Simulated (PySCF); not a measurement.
**Correlation energy of Fr⁷³⁺ (francium, charge +73)**

[Ne] 3s2 3p2, high-spin 3P determinant. Calculation: PySCF 2.14, in an uncontracted even-tempered set (17 s from 24 bohr⁻², ratio 2.5; 12 p from 31 bohr⁻², ratio 2.5; 4 d from 120 bohr⁻², ratio 2.7; 4 f from 180 bohr⁻², ratio 2.7); the spin-free X2C one-electron Hamiltonian (Gaussian nucleus). Frozen: 1s2; 12 electrons correlated; the 17 highest virtual orbitals of each spin left out.

```
  level  correlation energy (mhartree)
   CCSD                        -557.51
    (T)                          -0.27
CCSD(T)                        -557.78
```

Diagnostics: T1 = 0.00016, D1 = 0.0007, largest double amplitude 0.021.

Question: Is a single reference adequate?

Answer: Yes, within this model without spin-orbit coupling: T1 lies below 0.03 and no double amplitude reaches 0.07.

At this charge the one-electron X2C treatment keeps the bare 1/r₁₂, with no two-electron picture change or Breit term. The effect here is smaller than on the frozen 1s shell; and a scalar Hamiltonian misses the large spin-orbit splitting of the p shells, which matters for ns² → np² pairs.

Spin-orbit coupling is strong in this species, so the high-spin LS determinant is a model state.
